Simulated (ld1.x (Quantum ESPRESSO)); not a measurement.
**Building the PAW potential for Fe (Z = 26) (LDA (PZ), scalar-relativistic).**

- Element: Fe (Z = 26)
- Generator: ld1.x (Quantum ESPRESSO) 7.5
- Type: PAW
- Functional: LDA (PZ)
- Relativity: scalar-relativistic
- Frozen core: [Ne] 3s2
- Valence charge: 14
- Reference configuration: 3p6 3d6 4s2 4p0
- Partial waves: 4s (bound): rcut 2.05, rcutus 2.55 bohr; 4s channel at 0.95 Ry: rcut 2.05, rcutus 2.55 bohr; 3p (bound): rcut 1.55, rcutus 1.80 bohr; 4p (bound, empty): rcut 1.55, rcutus 1.80 bohr; 3d (bound): rcut 1.25, rcutus 1.50 bohr; 3d channel at 3.35 Ry: rcut 1.25, rcutus 1.50 bohr
- Local potential: all-electron potential smoothed inside 1.25 bohr (lloc = -1)
- Core correction: a·sin(br)/r model core, default radius (ld1.x builds one for every PAW set, though the input has nlcc=.false.)
- Augmentation charge: PSQ, inside the norm-conserving radii

All-electron outer shells of the reference configuration (LDA (PZ), scalar-relativistic, ld1.x):

```
shell  level (eV)  outermost node (bohr)  outermost maximum (bohr)
   2p     -698.00                      –                      0.18
   3s      -93.51                   0.33                      0.70
   3p      -59.93                   0.30                      0.72
   3d       -7.75                      –                      0.71
   4s       -5.49                   1.01                      2.38
   4p       -1.44                   1.10                      3.29
```

Calculated quality:

| Quantity | Value |
| --- | --- |
| Ghost test | ghost state, extra bound levels that the all-electron valence spectrum of the same l lacks: s at -119.5 eV (p not tested); a true bound ghost makes a file unfit for plane-wave use (spherical-Bessel basis up to 400 Ry, 20 bohr box) |
| Configuration tests | 5 of 9 tests not solved or not reliable; not counted: 3p6 3d7 4s0 4p0 (solver errors, printed error -2251 eV); 3p6 3d6 4s1 4p1 (solver errors, printed error -2008 eV); 3p6 3d6 4s0 4p1 (solver errors, printed error -1892 eV); 2 more |
| Lowest eigenvalue of the overlap operator | -160.60 (p channel); it is negative, so in a basis up to 400 Ry S is not positive definite and the file is unfit for use |
| Density cutoff estimated by the generator | 285 Ry |

Note: ghost state, extra bound levels that the all-electron valence spectrum of the same l lacks: s at -119.5 eV (p not tested). A true bound ghost makes a file unfit for plane-wave use. Its overlap operator is not positive definite in a basis up to 400 Ry (lowest eigenvalue p -160.60), so the file is unfit for use: the generalised eigenproblem breaks down once the basis is large enough, and its test numbers describe a broken file.

Generation and tests took about 2.4 s on one core of a shared server CPU.
